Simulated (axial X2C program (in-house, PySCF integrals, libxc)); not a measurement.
## Potential curves of FrMn⁻, with spin–orbit coupling

Computed with an in-house relativistic program for diatomic molecules. Two-component (2c) means X2C with spin–orbit coupling and atomic mean-field two-electron Coulomb and Gaunt terms. Basis: Fr dyall-av2z [14s16p10d5f], Mn dyall-av2z [8s9p5d2f] (cores contracted in-house); Gaussian nuclei, density fitting, unrestricted open shells. Masses: Fr 223.020 u, Mn 54.938 u.

State: Ω = 5/2 (⟨Sz⟩ = 2.50, ⟨Lz⟩ = 0.00 at HF). Energies in eV from the fragments at the same level (Fr- + Mn). Fits are polynomials in 1 − R0/R over 0.85 to 1.23 times the lowest point R0.

```tsv
R (Å)	HF	PBE0	B97-3
4.1860	-0.0809	-0.2237	-0.1269
4.3240	-0.1094	-0.2368	-0.1476
4.4620	-0.1278	-0.2431	-0.1608
4.6000	-0.1388	-0.2444	-0.1683
4.7610	-0.1447	-0.2415	-0.1722
4.9220	-0.1457	-0.2353	-0.1721
5.1290	-0.1424	-0.2245	-0.1683
```

Occupations by symmetry block were frozen at the best pattern of an incomplete PBE0 search. Dissociation energies refer to the lowest single-determinant-based atoms at the same level and basis. Density functionals use the spin component along the axis (collinear). With several unpaired electrons one determinant need not be a pure state. The highest occupied level of some functionals is positive through self-interaction error; at Hartree–Fock it is bound. This is the top spin component of a Σ state; components of lower Ω are not single determinants and can lie lower. The determinant is spin-polarised beyond a pure state at some levels (its spin-free form has ⟨S²⟩ too high), which makes Re and μ there less reliable. Under one Hamiltonian the search converged a single determinant, so lower ones may well exist. Hartree–Fock gets electron affinities wrong, so its lowest charge split need not be the true one.

Problem. What are Re, ωe and De at the HF level?

Solution. At HF, 2c: Re = 4.878 Å, ωe ≈ 29.2 cm⁻¹, De = 0.15 eV to Fr- + Mn; Be follows as 0.0161 cm⁻¹.

Problem. What are Re, ωe and De at the PBE0 level?

Solution. At PBE0, 2c: Re = 4.574 Å, ωe ≈ 34.9 cm⁻¹, De = 0.24 eV to Fr- + Mn; Be follows as 0.0183 cm⁻¹.

Problem. Fit the B97-3 curve near its minimum: give the equilibrium distance, the harmonic wavenumber and the well depth.

Solution. At B97-3, 2c: Re = 4.836 Å, ωe ≈ 27.7 cm⁻¹, De = 0.17 eV to Fr- + Mn; Be follows as 0.0164 cm⁻¹.

Cost: 3 timed runs behind this (inputs of 2 atoms) took 23 to 40 s of wall time each, on one thread of Arm Neoverse N1. The hosts were shared with other jobs, which can slow a run.
